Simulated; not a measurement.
The numbers below are computed, except where a source is named.
Ru4+, configuration [Kr] 4d4.

Code: a radial shooting solver on a logarithmic mesh with Libxc functionals. Model: Dirac Kohn-Sham, PBE, spin-unpolarised, spherical densities, finite nucleus; open shells fill j = l - 1/2 first; Fermi nuclear charge, rms radius 4.4809 fm.

Energy parts (eV):
| part | energy |
|---|---|
| total | -123207.933 |
| kinetic | 128218.444 |
| electron-nucleus | -295996.910 |
| Hartree | 48163.047 |
| exchange-correlation | -3592.513 |

Orbitals (lengths in bohr, moments of r in powers of bohr; r(max) is where P^2 peaks):
| orbital | occ. | eigenvalue (eV) | <r^4> | <r> | r(max) | small-component weight |
|---|---|---|---|---|---|---|
| 1s1/2 | 2 | -21977.63 | 5.909e-06 | 0.03344 | 0.02171 | 2.58e-02 |
| 2s1/2 | 2 | -3204.485 | 0.001074 | 0.1453 | 0.1230 | 5.34e-03 |
| 2p1/2 | 2 | -2964.971 | 0.0007079 | 0.1236 | 0.09548 | 5.35e-03 |
| 2p3/2 | 4 | -2834.055 | 0.0008015 | 0.1284 | 0.09947 | 5.16e-03 |
| 3s1/2 | 2 | -607.3866 | 0.05305 | 0.4023 | 0.3617 | 1.46e-03 |
| 3p1/2 | 2 | -514.4854 | 0.05387 | 0.3955 | 0.3485 | 1.40e-03 |
| 3p3/2 | 4 | -492.2545 | 0.05962 | 0.4061 | 0.3580 | 1.35e-03 |
| 3d3/2 | 4 | -327.8984 | 0.05823 | 0.3818 | 0.2994 | 1.24e-03 |
| 3d5/2 | 6 | -323.5645 | 0.06015 | 0.3853 | 0.3022 | 1.22e-03 |
| 4s1/2 | 2 | -126.8786 | 1.924 | 1.004 | 0.9104 | 3.58e-04 |
| 4p1/2 | 2 | -98.6870 | 2.683 | 1.077 | 0.9581 | 3.11e-04 |
| 4p3/2 | 4 | -95.1064 | 2.955 | 1.104 | 0.9815 | 2.99e-04 |
| 4d3/2 | 4 | -52.0370 | 7.979 | 1.365 | 1.140 | 1.98e-04 |
| 4d5/2 | 0 | -51.5793 | 8.217 | 1.375 | 1.149 | 1.95e-04 |
| 5s1/2 | 0 | -39.3046 | 55.40 | 2.370 | 2.197 | 8.38e-05 |
| 5p1/2 | 0 | -32.0041 | 87.73 | 2.653 | 2.460 | 6.94e-05 |
| 5p3/2 | 0 | -31.3735 | 94.04 | 2.701 | 2.510 | 6.76e-05 |

The highest occupied level is 4d3/2 at -52.037 eV. The density falls to 0.001 e/bohr^3 at r = 3.01 bohr.

Cost: the calculation behind this took 0.1 s (wall time) on one thread of Arm Neoverse V2. The host was shared, so the time is rough.
